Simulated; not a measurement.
`CN[SiH2]F` + H₂ → `CN[SiH3]` + H–F at 700 K and 1 bar (hydrogenolysis of the Si–F bond).

Computed with an electronic-structure code on PBE0-D4/def2-TZVP structures; ΔE is electronic, products minus reactants. CBS: MP2 limit from def2 TZ/QZ plus the TZ coupled-cluster correction, frozen cores. This one scheme is used for every species. Each species was taken in one conformer, which may not be the lowest.

```json
{"species": "`CN[SiH2]F`", "CCSD(T)/CBS energy (Eh)": "-485.32263", "H − E (kJ/mol)": "264.5", "S (J/(mol·K))": "419.0"}
{"species": "H₂", "CCSD(T)/CBS energy (Eh)": "-1.17544", "H − E (kJ/mol)": "46.8", "S (J/(mol·K))": "155.3"}
{"species": "`CN[SiH3]`", "CCSD(T)/CBS energy (Eh)": "-386.04948", "H − E (kJ/mol)": "271.2", "S (J/(mol·K))": "396.1"}
{"species": "H–F", "CCSD(T)/CBS energy (Eh)": "-100.39570", "H − E (kJ/mol)": "45.2", "S (J/(mol·K))": "198.5"}
```

H − E and S are ideal-gas, rigid-rotor, harmonic terms from PBE0-D4/def2-TZVP, for one conformer and one mirror image of each species. For small species the MP2-based limit differs from directly extrapolated CCSD(T) by up to some mEh (0.8 for H₂); such offsets cancel only in part. 1 Eh = 2625.50 kJ/mol, R = 8.31446 J/(mol·K).

Question: By hand: ΔE, ΔH, ΔS and ΔG.

Answer: ΔE = (-386.04948) + (-100.39570) − (-485.32263) − (-1.17544) = 0.05289 Eh = 138.9 kJ/mol. Δ(H − E) = 271.2 + 45.2 − 264.5 − 46.8 = 5.1, so ΔH = 144.0 kJ/mol. ΔS = 396.1 + 198.5 − 419.0 − 155.3 = 20.3 J/(mol·K). ΔG = 144.0 − 700 × (20.3)/1000 = 129.8 kJ/mol.

Question: By hand: the equilibrium constant, and the temperature at which ΔG would vanish if ΔH and ΔS stayed fixed.

Answer: log₁₀ K = −ΔG/(RT ln 10) = -9.7. ΔG = 0 at ΔH/ΔS = 7094 K, far beyond where these terms or the molecules hold.

ΔH outweighs TΔS. A doubt of 5 kJ/mol in ΔE shifts log₁₀ K by 0.4 here. Other conformers and mirror images would add mixing entropy, several J/(mol·K) or more a flexible species. These are equilibria of isolated gas molecules and say nothing of rates. Largest T1 diagnostic: 0.011 (customary marks: 0.02 for closed shells, 0.045 for open ones).

Wall times of runs on species here (2 to 10 atoms): PBE0-D4/def2-TZVP relaxation (4 runs), 0.15 to 42 s each; PBE0-D4/def2-TZVP vibrational analysis (4 runs), 0.15 s to 3.2 min each. They ran on 2 threads of AMD EPYC 7R13 (where recorded). Some hosts were shared with other jobs. The program was a development build.
